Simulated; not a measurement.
Reactions of `[CH3][Ga]([SH])[CH2]F`.

Calculated with an electronic-structure code (gas phase, PBE0-D4/def2-TZVP geometries, no zero-point term in ΔE). CBS: MP2 limit from def2 TZ/QZ plus the TZ coupled-cluster correction, frozen cores. This one scheme is used for every species. DFT in def2-TZVPP. For Br, Ga, Ge outer-core shells are correlated without core-valence functions, which leaves a few kJ/mol of doubt a bond. Scalar relativity is left out up to krypton. Each species was taken in one conformer, which may not be the lowest.

| reaction | ωB97M-V (eV) |
| --- | --- |
| `[CH3][Ga]([SH])[CH2]F` + `C[O][AlH][Br]` → `C[O][Ga]([CH3])[SH]` + `F[CH2][AlH][Br]` | 0.84 |
| `[CH3][Ga]([SH])[CH2]F` + `[OH][GeH]([F])[SH]` → `[CH3][Ga]([F])[SH]` + `[OH][GeH]([SH])[CH2]F` | -0.24 |
| `[CH3][Ga]([SH])[CH2]F` + `COBF` → `CCOBF` + `F[CH2][GaH][SH]` | 0.20 |
| `[CH3][Ga]([SH])[CH2]F` + `BCS` → `BCSCF` + `[CH3][GaH][SH]` | -0.02 |
| `[CH3][Ga]([SH])[CH2]F` + `S[SiH2]Cl` → `FCS[SiH2]Cl` + `[CH3][GaH][SH]` | 0.17 |
| `[CH3][Ga]([SH])[CH2]F` + `CC(=N)O` → `C/N=C(\C)O` + `F[CH2][GaH][SH]` | 0.68 |
| `[CH3][Ga]([SH])[CH2]F` + `OBF` → `[CH3][GaH][SH]` + `OB(F)CF` | -0.32 |
| `[CH3][Ga]([SH])[CH2]F` + `[SiH3][SiH2]BS` → `[CH3][Ga]([SiH3])[SH]` + `FC[SiH2]BS` | -0.16 |
| `[CH3][Ga]([SH])[CH2]F` + `C#[C][GeH2][F]` → `F[CH2][GaH][SH]` + `C#[C][GeH]([CH3])[F]` | -0.12 |

Problem. Give the CCSD(T)/CBS values in the same order. (An estimate is asked.)

Solution. The program gave: 0.84, -0.24, 0.25, 0.03, 0.22, 0.74, -0.26, -0.12, -0.09 eV.

Largest T1 diagnostic: 0.016, for `[SiH3][SiH2]BS`.

Wall times of runs on species here (5 to 12 atoms): PBE0-D4/def2-TZVPP single point (24 runs), 0.95 to 18 s each on 2 to 4 threads, plus one NVIDIA H100 GPU for one of the runs; PBE0-D4/def2-TZVP vibrational analysis (16 runs), 33 s to 3.4 min each on 2 to 4 threads, plus one NVIDIA H100 GPU for one of the runs. They ran on various AMD EPYC, Arm Neoverse and Intel Xeon processors (where recorded). Some hosts and some GPUs were shared, so the times are rough. The program was a development build.
